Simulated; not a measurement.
Ligand exchange: CuBr + GeH3I → CuI + GeH3Br

Species: CuBr (copper(i) bromide), singlet; GeH3I `[GeH3][I]`, singlet; CuI, singlet; GeH3Br `[GeH3][Br]`, singlet. The partners trade Br for I: Cu–Br and Ge–I bonds give way to Cu–I and Ge–Br.

Shapes, held fixed at every level: PBE0-D4/def2-TZVP. Programs: an electronic-structure code. The zero-point and thermal change to 298 K, harmonic and unscaled (PBE0-D4/def2-TZVP), is +0.5 kJ/mol.

| level | kind | ΔH(298 K) (kJ/mol) | core time (sum over the molecules) |
| --- | --- | --- | --- |
| HF/def2-TZVPP | Hartree–Fock | -20.1 | – |
| SPW92/def2-TZVPP | LDA | -18.1 | 6 s |
| r2SCAN-D4/def2-TZVPP | meta-GGA | -17.5 | 21 s |
| PBE0-D4/def2-TZVPP | global hybrid | -17.7 | 12 s |
| r2SCAN0-D4/def2-TZVPP | global hybrid | -17.9 | 21 s |
| wB97X-V/def2-TZVPP | range-separated hybrid | -16.7 | 31 s |
| wB97M-V/def2-TZVPP | range-separated hybrid | -17.5 | 50 s |

wB97M-V/def2-TZVPP gives ΔH(298 K) = -17.5 kJ/mol; the levels span -20.1 to -16.7. The median of the levels is -17.7. No measured value is set beside it here. For atoms past krypton def2 sets carry core potentials with scalar relativity. Relativity is left out for Br, Cu, Ge. Core time is wall time times threads, on shared x86 and Arm servers, and rough.

Time and hardware: 32 timed runs behind this (inputs of 2 to 5 atoms) took 0.4 to 21 s of wall time each (median 2.5 s), on 2 to 4 threads of various AMD EPYC, Arm Neoverse and Intel Xeon processors. The hosts were shared, and the program was a development build.
